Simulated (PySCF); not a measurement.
# Basis-set dependence of population analyses: `N[SiH2]C#CCF`

Compound: C3H6FNSi.
SMILES with atom numbers: `[NH2:1][SiH2:2][C:3]#[C:4][CH2:5][F:6]` (hydrogens: H7, H8 on N1; H9, H10 on Si2; H11, H12 on C5)

PBE0 throughout (PySCF), one geometry, spherical d and f functions. One conformer (not necessarily the lowest) at the PBE0-D3(BJ)/def2-SVP geometry, without solvent, vibrations or thermal averaging. Atoms taken as equivalent share a column and are averaged. The first 7 of 9 kinds of atom are listed.

Mulliken charges (e):

| basis | functions | N1 | Si2 | C3 | C4 | C5 | F6 | H7/H8 |
| --- | --- | --- | --- | --- | --- | --- | --- | --- |
| STO-3G | 40 | -0.585 | +0.754 | -0.254 | -0.077 | -0.053 | -0.100 | +0.174 |
| 6-31G | 70 | -0.985 | +0.843 | -0.330 | -0.044 | -0.028 | -0.331 | +0.340 |
| pcSseg-0 | 70 | -1.045 | +1.049 | -0.411 | -0.320 | +0.050 | -0.376 | +0.328 |
| 6-31G* | 100 | -0.913 | +0.509 | -0.424 | +0.270 | -0.058 | -0.328 | +0.357 |
| cc-pVDZ | 118 | -0.307 | +0.368 | -0.367 | +0.062 | +0.234 | -0.230 | +0.115 |
| def2-SVP | 118 | -0.403 | +0.534 | -0.414 | -0.031 | +0.330 | -0.265 | +0.143 |
| aug-cc-pVDZ | 196 | -0.429 | +0.035 | -0.248 | +0.029 | +0.870 | -0.445 | +0.001 |
| 6-311+G(2d,p) | 206 | -0.726 | +0.706 | -0.778 | +0.756 | -0.399 | -0.238 | +0.233 |
| def2-TZVP | 228 | -0.630 | +0.382 | -0.021 | -0.146 | -0.089 | -0.209 | +0.245 |
| cc-pVTZ | 268 | -0.348 | +0.318 | -0.170 | -0.067 | +0.116 | -0.213 | +0.144 |
| IGLO-III | 279 | -0.678 | +0.932 | -0.254 | -0.145 | +0.049 | -0.245 | +0.204 |
| pcSseg-2 | 307 | -0.544 | +0.710 | -0.410 | +0.063 | +0.319 | -0.284 | +0.159 |

IAO charges (e):

```json
{"basis": "STO-3G", "functions": "40", "N1": "-0.694", "Si2": "+0.858", "C3": "-0.312", "C4": "-0.057", "C5": "-0.113", "F6": "-0.129", "H7/H8": "+0.199"}
{"basis": "6-31G", "functions": "70", "N1": "-0.803", "Si2": "+0.759", "C3": "-0.331", "C4": "-0.032", "C5": "-0.011", "F6": "-0.290", "H7/H8": "+0.270"}
{"basis": "pcSseg-0", "functions": "70", "N1": "-0.782", "Si2": "+0.779", "C3": "-0.338", "C4": "-0.034", "C5": "-0.007", "F6": "-0.283", "H7/H8": "+0.257"}
{"basis": "6-31G*", "functions": "100", "N1": "-0.825", "Si2": "+0.887", "C3": "-0.363", "C4": "-0.033", "C5": "+0.029", "F6": "-0.299", "H7/H8": "+0.266"}
{"basis": "cc-pVDZ", "functions": "118", "N1": "-0.818", "Si2": "+0.880", "C3": "-0.361", "C4": "-0.036", "C5": "+0.027", "F6": "-0.302", "H7/H8": "+0.265"}
{"basis": "def2-SVP", "functions": "118", "N1": "-0.812", "Si2": "+0.893", "C3": "-0.358", "C4": "-0.032", "C5": "+0.031", "F6": "-0.304", "H7/H8": "+0.261"}
{"basis": "aug-cc-pVDZ", "functions": "196", "N1": "-0.849", "Si2": "+0.887", "C3": "-0.361", "C4": "-0.035", "C5": "+0.026", "F6": "-0.319", "H7/H8": "+0.275"}
{"basis": "6-311+G(2d,p)", "functions": "206", "N1": "-0.860", "Si2": "+0.921", "C3": "-0.370", "C4": "-0.033", "C5": "+0.025", "F6": "-0.320", "H7/H8": "+0.276"}
{"basis": "def2-TZVP", "functions": "228", "N1": "-0.859", "Si2": "+0.931", "C3": "-0.373", "C4": "-0.033", "C5": "+0.030", "F6": "-0.318", "H7/H8": "+0.275"}
{"basis": "cc-pVTZ", "functions": "268", "N1": "-0.853", "Si2": "+0.917", "C3": "-0.370", "C4": "-0.033", "C5": "+0.028", "F6": "-0.315", "H7/H8": "+0.274"}
{"basis": "IGLO-III", "functions": "279", "N1": "-0.863", "Si2": "+0.929", "C3": "-0.371", "C4": "-0.033", "C5": "+0.026", "F6": "-0.320", "H7/H8": "+0.276"}
{"basis": "pcSseg-2", "functions": "307", "N1": "-0.861", "Si2": "+0.929", "C3": "-0.372", "C4": "-0.032", "C5": "+0.028", "F6": "-0.319", "H7/H8": "+0.276"}
```

**Question.** Which scheme is steadiest as the basis changes?

**Answer.** Largest range over the bases for any column: IAO 0.19 e, Mulliken 1.27 e. IAO charges move least and Mulliken charges most, counted in e. Without the minimal STO-3G basis the ranges are IAO 0.17, Mulliken 1.27 e.

**Question.** How much do the charges still move between the two largest bases, IGLO-III and pcSseg-2?

**Answer.** At most, over all atoms: Mulliken 0.270 e, IAO 0.002 e.

**Question.** What do the same runs give for the total energy, the frontier levels and the dipole moment?

**Answer.** 
```json
{"basis": "STO-3G", "energy (Eh)": "-554.6090", "HOMO (eV)": "-4.08", "LUMO (eV)": "4.26", "μ (D)": "0.08"}
{"basis": "6-31G", "energy (Eh)": "-561.4130", "HOMO (eV)": "-7.30", "LUMO (eV)": "-0.28", "μ (D)": "0.58"}
{"basis": "pcSseg-0", "energy (Eh)": "-560.5772", "HOMO (eV)": "-7.38", "LUMO (eV)": "-0.45", "μ (D)": "0.62"}
{"basis": "6-31G*", "energy (Eh)": "-561.5144", "HOMO (eV)": "-7.40", "LUMO (eV)": "-0.27", "μ (D)": "0.21"}
{"basis": "cc-pVDZ", "energy (Eh)": "-561.5522", "HOMO (eV)": "-7.45", "LUMO (eV)": "-0.32", "μ (D)": "0.09"}
{"basis": "def2-SVP", "energy (Eh)": "-561.2506", "HOMO (eV)": "-7.51", "LUMO (eV)": "-0.40", "μ (D)": "0.17"}
{"basis": "aug-cc-pVDZ", "energy (Eh)": "-561.5806", "HOMO (eV)": "-7.72", "LUMO (eV)": "-0.78", "μ (D)": "0.38"}
{"basis": "6-311+G(2d,p)", "energy (Eh)": "-561.6465", "HOMO (eV)": "-7.76", "LUMO (eV)": "-0.81", "μ (D)": "0.38"}
{"basis": "def2-TZVP", "energy (Eh)": "-561.6732", "HOMO (eV)": "-7.72", "LUMO (eV)": "-0.68", "μ (D)": "0.26"}
{"basis": "cc-pVTZ", "energy (Eh)": "-561.6628", "HOMO (eV)": "-7.67", "LUMO (eV)": "-0.57", "μ (D)": "0.20"}
{"basis": "IGLO-III", "energy (Eh)": "-561.6791", "HOMO (eV)": "-7.74", "LUMO (eV)": "-0.72", "μ (D)": "0.33"}
{"basis": "pcSseg-2", "energy (Eh)": "-561.6803", "HOMO (eV)": "-7.76", "LUMO (eV)": "-0.75", "μ (D)": "0.37"}
```

The dipole is fixed by the density alone, so its range of 0.54 D shows that the density itself changes with the basis, not only its division among atoms.

Time and hardware: 12 timed runs behind this (inputs of 12 atoms) took 3.3 to 60 s of wall time each (median 16 s), on one thread of Arm Neoverse V1. Of these: PBE0/STO-3G NMR shielding, 3.3 s; PBE0/6-31G NMR shielding, 6.6 s; PBE0/def2-SVP NMR shielding, 9.3 s; PBE0/6-311+G(2d,p) NMR shielding, 26 s; PBE0/cc-pVTZ NMR shielding, 38 s; PBE0/pcSseg-2 NMR shielding, 60 s. This isn't a like-for-like benchmark. The hosts were shared with other jobs.
